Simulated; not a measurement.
The gradient vanishes at this geometry of [InH3Cl]− (point group C2v).

```xyz
5

In    -0.3370     0.0000     0.0000
Cl     2.5403     0.0000     0.0000
H     -0.0036     1.6985     0.0000
H     -2.1959     0.0000     0.0000
H     -0.0036    -1.6985     0.0000
```
Charge -1, spin multiplicity 1.

Q: Minimum or saddle, according to r2SCAN/def2-TZVPD with def2 ECPs, restricted?

A: First-order saddle, 531i cm⁻¹. Modes (cm⁻¹): 531i, 104, 388, 573, 682, 752, 1365, 1686, 1759. The lowest imaginary mode moves mainly H4, H3, H5. Stepping along it and relaxing lowers the energy by 148.9 kJ/mol: the bonds are kept, in a shape that is tetrahedral (that point against this one: Cl–In 2.50 against 2.88 Å; H–In 1.76 against 1.73/1.86 Å; sorted bond angles differing by up to 76°), and the point group is then C3v (minimum).
